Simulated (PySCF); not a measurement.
**Field gradients at the hydrogen positions**

Species: C₅H₅F₃Si.
Geometry (GFN2-xTB, Å), atoms numbered from 1 in this order:
```xyz
14
C5H5F3Si angstrom
F      2.4164   -0.1434    1.5130
C      2.0639    0.0720    0.2297
F      2.6665   -0.8998   -0.4842
F      2.6480    1.2238   -0.1329
C      0.5779    0.0750    0.0422
C     -0.1266    1.1112   -0.4262
Si    -1.9555    0.6229   -0.4729
C     -1.4847   -1.0760    0.2037
C     -0.1623   -1.1346    0.3924
H      0.3390    2.0390   -0.7090
H     -2.7528    1.4186    0.4572
H     -2.4773    0.5915   -1.8368
H     -2.1270   -1.9100    0.4279
H      0.3739   -1.9908    0.7736
```

Level: PBE0/pcSseg-1 (PySCF, non-relativistic); Q(2H) = 0.00286 b; rigid geometry, the same for H and D, with no vibrational averaging.

Task: Rank these positions by the coupling χzz of a deuteron there, largest first.
A. H11 (Si–H hydrogen)
B. H10 (vinylic hydrogen)
C. H14 (vinylic hydrogen)

Result: B (227 kHz), C (218 kHz), A (110 kHz).

Task: Tabulate Vzz, the asymmetry η and χzz = 234.96 MHz × Q × Vzz for every hydrogen position.

Result: 
```
atom  bonded to  bond length (Å)  Vzz (au)     η  χzz (kHz)
 H10         C6            1.076    0.3382  0.02        227
 H11        Si7            1.461    0.1644  0.01        110
 H12        Si7            1.461    0.1645  0.01        111
 H13         C8            1.076    0.3414  0.03        229
 H14         C9            1.080    0.3246  0.06        218
```

Task: Average by the element that carries the hydrogen.

Result: on C: 225 kHz over 3 positions, mean bond length 1.077 Å; on Si: 111 kHz over 2 positions, mean bond length 1.461 Å.

Task: Give the 2H NMR doublet splittings at H14 for a magnetic field along the z, y and x axes of the gradient: 3χ/2, 3χ(1 + η)/4, 3χ(1 − η)/4.

Result: With |χ| = 218.1 kHz and η = 0.058: 327, 173 and 154 kHz, to first order and without motion.

Geometry: GFN2-xTB; no solvent, vibrations or thermal averaging. GFN2-xTB bond lengths can be off by several hundredths of an ångström, more for odd bonds, and the gradients follow them. The small basis limits the accuracy of the gradients.

The PBE0/pcSseg-1 NMR shielding run behind this (14 atoms in its input) needed 85 s (wall time) on one thread of AMD EPYC, with a peak memory of 0.88 GiB. The host was shared, so the time is rough.
